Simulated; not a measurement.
U XL, configuration [Kr] 4d10 4f7.

Calculated with a radial shooting solver on a logarithmic mesh with Libxc functionals: non-relativistic Kohn-Sham, LB94 model potential, spin-polarised, spherical densities, point nucleus; open shells are filled with parallel spins first (spin-orbit coupling, left out, can overturn this in heavy ions); relativity is left out, which matters for an element this heavy.

Energy parts (Ry):
kinetic: 49674.3689
electron-nucleus: -111762.8987
Hartree: 13204.8837
(The LB94 potential has no energy functional, so no total or exchange-correlation energy is given.)

Orbitals (lengths in bohr, moments of r in powers of bohr):
orbital  occ.  eigenvalue (Ry)       <r^4>
1s down     1        -7510.701   3.266e-07
1s up       1        -7510.700   3.266e-07
2s down     1        -1394.387  0.00005103
2s up       1        -1394.347  0.00005102
2p down     3        -1353.288  0.00003159
2p up       3        -1353.259  0.00003159
3s up       1        -432.1032    0.001601
3s down     1        -431.8355    0.001593
3p up       3        -412.0420    0.001385
3p down     3        -411.8302    0.001378
3d up       5        -374.5325   0.0008805
3d down     5        -374.4416   0.0008751
4s up       1        -180.5498     0.02632
4s down     1        -179.6140     0.02653
4p up       3        -171.2459     0.02626
4p down     3        -170.2984     0.02649
4d up       5        -154.1087     0.02513
4d down     5        -153.1363     0.02539
4f up       7        -131.2715     0.02000
4f down     0        -130.3374     0.02019

The highest occupied level is 4f up at -1786.0 eV. The electron density at the nucleus is 5.617e+05 e/bohr^3. Spin moment in Bohr magnetons: 7. Summed over all electrons, <r^2> = 3.691 bohr^2, which gives a Langevin (diamagnetic) susceptibility term of -2.92 x 10^-6 cm^3/mol. The density falls to 0.001 e/bohr^3 at r = 1.00 bohr. The spin density at the nucleus is -1.80 e/bohr^3 (1s 0.05, 2s 0.91, 3s -17.41, 4s 14.65). For comparison, the ionisation energy in NIST's Atomic Spectra Database is 1750 eV (theoretical). In exact Kohn-Sham theory the highest level is minus the ionisation energy; the functional's error, spin-orbit coupling or QED terms that a run lacks, the filling of open shells and the uncertainty of a tabulated value can all part the two.

Time and hardware: the calculation behind this took 0.16 s (wall time) on one thread (processor not recorded).
